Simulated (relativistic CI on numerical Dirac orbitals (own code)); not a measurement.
**Am I: what numerical and physical settings do to a radial Dirac CI calculation**

Reference input:

```
atom Am  Z=95  charge=0  electrons=95
nucleus A=243  rms_radius_fm=5.9048
hamiltonian dirac-coulomb  breit=on  qed=on  c_scale=1
orbitals kli  potential=per-configuration
slater_scale 1
correlation none
mixing on
grid step=0.0125 r_max=323.6
scf mixing=0.4 start=green max_iterations=150 tolerance=2e-08 node_fill=0.05
configurations
  [Rn] 5f7 7s2
end
```

Computed lowest total energy -30409.69674 Ha, first excitation 21212.5 cm⁻¹, 29 SCF steps. Runs with settings changed; * marks those that are bad on purpose (the QED terms keep the true α when c is scaled):

```
                                                                  Changed        Outcome  Lowest level   ΔE (Ha)  First excitation (cm⁻¹)  SCF steps                                                                                                                Message
                                                      speed of light × 10      converged   5f7 8S°_7/2      2710                  29538.2         12                                                                                                                       
node fill of the KLI weights 0, SCF tolerance 1e-05, speed of light × 0.8      converged   5f7 8S°_7/2     -2630                  16271.4         16                                                                                                                       
                                                           SCF mixing 0.9      converged   5f7 8S°_7/2  2.57e-08                  21212.5         31                                                                                                                       
                                                       iteration limit 30      converged   5f7 8S°_7/2         0                  21212.5         29                                                                                                                       
                                                  speed of light × 0.05 *  not converged                                                           1  SCF of 1s2 2s2 2p6 3s2 3p6 3d10 4s2 4p6 4d10 4f14 5s2 5p6 5d10 5f7 6s2 6p6 7s2 stopped: an orbital could not be found
                                                              charge -1 *        refused                                                           0                                                            configuration [Rn] 5f7 7s2 has 95 electrons, the ion has 96
```

With so few configurations and no correlation, terms lie too far apart (by 10 to 50 % near neutrality), their order can be wrong, and levels of other configurations are missing.
